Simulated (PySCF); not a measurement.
The multiplicity was assumed; other spin states weren't computed. def2 core potentials replace the inner electrons of Sb.

B3LYP has the VWN-RPA correlation part, as in Gaussian. Delta-SCF ions had no search for a lower state. 

## Sb4S6 (charge 0, multiplicity 1)

Level of theory: B3LYP-D3(BJ)/def2-SVP (PySCF).

```yaml
HOMO: -7.01 eV
dipole_moment: 0.00 D
LUMO: -2.89 eV
HOMO–LUMO gap: 4.12 eV
vertical ionisation energy (Delta-SCF): 8.55 eV
total_energy: -91163.25 eV
cost: roughly 13 core-minutes
```

Bond lengths (Å): Sb1–S5 2.467, Sb1–S6 2.467, Sb1–S7 2.467, Sb2–S5 2.467, Sb2–S9 2.467, Sb2–S10 2.467, Sb3–S6 2.467, Sb3–S8 2.467, Sb3–S10 2.467, Sb4–S7 2.467, Sb4–S8 2.467, Sb4–S9 2.467. Angles (°): S5–Sb1–S6 105.3, S5–Sb1–S7 105.3, S6–Sb1–S7 105.3, S5–Sb2–S9 105.3, S5–Sb2–S10 105.3, S9–Sb2–S10 105.3, S6–Sb3–S8 105.3, S6–Sb3–S10 105.3, S8–Sb3–S10 105.3, S7–Sb4–S8 105.3, S7–Sb4–S9 105.3, S8–Sb4–S9 105.3, Sb1–S5–Sb2 117.4, Sb1–S6–Sb3 117.4, Sb1–S7–Sb4 117.4, Sb3–S8–Sb4 117.4, Sb2–S9–Sb4 117.4, Sb2–S10–Sb3 117.4.
Charge 0, spin multiplicity 1.
